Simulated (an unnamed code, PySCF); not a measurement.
Gas-phase reaction (SMILES): FC(F)(F)[Si](F)(F)F [trifluoro(trifluoromethyl)silane] + N (NH3) -> N[Si](F)(F)F + FC(F)F [fluoroform]; ammonia cleaves one Si-C bond, a model of a ligand-exchange step.

Each molecule is optimised on its own at B3LYP-D3(BJ)/def2-TZVP (unnamed code), one conformer each, not searched for the lowest. Correlated levels leave the core frozen unless marked. No spin-orbit coupling. No relativistic terms. Basis-set limits of correlation are two-point, X^-3; Hartree-Fock from the larger set. Thermal terms are rigid-rotor harmonic-oscillator values from B3LYP-D3(BJ) frequencies (unnamed code or PySCF) at 298.15 K and 1 atm. 1 Eh = 627.5095 kcal/mol.

```tsv
species	E, CCSD(T)/CBS(cc-pV(T+d)Z,cc-pV(Q+d)Z) (unnamed code) (Eh)	E, B3LYP-D3(BJ)/def2-TZVPD (unnamed code + dftd3) (Eh)	H - E (Eh)
FC(F)(F)[Si](F)(F)F	-926.07308	-927.19609	0.03268
N (NH3)	-56.50369	-56.58902	0.03799
N[Si](F)(F)F	-644.60700	-645.43262	0.04235
FC(F)F	-338.01857	-338.39855	0.02949
```

Problem. Work out ΔE and ΔH at 298.15 K at the first level, then ΔH at the second.

Solution. 
1. ΔE = [(-644.60700) + (-338.01857)] - [(-926.07308) + (-56.50369)] = -0.04880 Eh = -30.6 kcal/mol at CCSD(T)/CBS(cc-pV(T+d)Z,cc-pV(Q+d)Z).
2. The terms H - E add up to 0.00117 Eh, so ΔH = (-0.04880 + (0.00117))×627.5095 = -29.9 kcal/mol.
3. At B3LYP-D3(BJ)/def2-TZVPD the same steps give ΔE = -28.9 and ΔH = -28.2 kcal/mol, a shift of +1.7 from the first level.
4. These values are not checked against measurement here, since the tables used lack a sound gas-phase enthalpy of formation for at least one species.
